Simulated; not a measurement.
Values are calculated unless marked as measured or tabulated.
Mt, configuration [Hg] 5f14 6p5 6d7 7s2 7p1 (a chosen configuration; the ground configuration is not known). Level of theory: scalar-relativistic Kohn-Sham, BLYP, spin-polarised, spherical densities, point nucleus; open shells are filled with parallel spins first (spin-orbit coupling, left out, can overturn this in heavy ions) (a radial shooting solver on a logarithmic mesh with Libxc functionals).

X-ray form factor f0, the Fourier transform of the density (f0(0) = 109):

sin(theta)/lambda (1/angstrom),f0 (electrons)
0.05,107.374
0.1,103.390
0.15,98.391
0.2,93.161
0.25,88.068
0.3,83.252
0.4,74.552
0.5,67.033
0.6,60.590
0.8,50.450
1,43.120
1.25,36.528
1.5,31.537
2,23.707

The calculation behind this took 0.58 s (wall time) on one thread (processor not recorded).
